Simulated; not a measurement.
Reaction (ligand exchange at a B–C bond): `BC(C)=C=C` + `C[SiH2]N[SiH3]` → `BN([SiH3])[SiH2]C` + `C=C=CC`

Computed with an electronic-structure code on PBE0-D4/def2-TZVP structures; ΔE is electronic, products minus reactants. CCSD(T)/CBS is the MP2 limit (def2-TZVPP, def2-QZVPP) plus CCSD(T) − MP2 in def2-TZVPP, frozen cores. DFT in def2-TZVPP. B3LYP here is the variant with VWN-RPA as its local correlation; programs differ in this. One conformer a species, not always the lowest.

```csv
level,ΔE (kcal/mol)
PBE-D4,-21.3
B3LYP-D4,-21.8
ωB97M-V,-22.1
HF/def2-TZVPP,-20.5
MP2/def2-TZVPP,-22.0
CCSD(T)/def2-TZVPP,-22.7
HF/def2-QZVPP,-20.5
MP2/CBS(def2),-21.6
```

(1) What does CCSD(T)/CBS give? (An estimate is asked.)

Largest T1 diagnostic among the species: 0.012.

## Answers

(1) The calculation gave: -22.3 kcal/mol. The listed levels differ from it by 1.0, 0.5, 0.2, 1.8, 0.3, -0.4, 1.8, 0.7 kcal/mol.

The D4 term adds −1.0 kcal/mol with B3LYP and −0.5 kcal/mol with PBE0; it sums over pairs of atoms, weighted by their polarisabilities, and B3LYP, whose exchange is more repulsive, gets the larger term. In def2-TZVPP, CCSD(T) changes the Hartree–Fock value by −2.2 kcal/mol (the triples alone add −0.2 kcal/mol) and MP2 changes it by −1.5 kcal/mol.

CCSD(T)/CBS has its own doubt, a few kJ/mol and more with outer-core shells, so smaller differences from it don't rank the levels.

Wall times of runs on species here: PBE0-D4/def2-TZVP vibrational analysis (3 runs), 53 s to 1.8 min each. They ran on 2 to 4 threads of AMD EPYC 7R13 or Intel Xeon Platinum 8488C, plus one NVIDIA H100 GPU for one of the runs. Shared hosts and GPUs; development build.
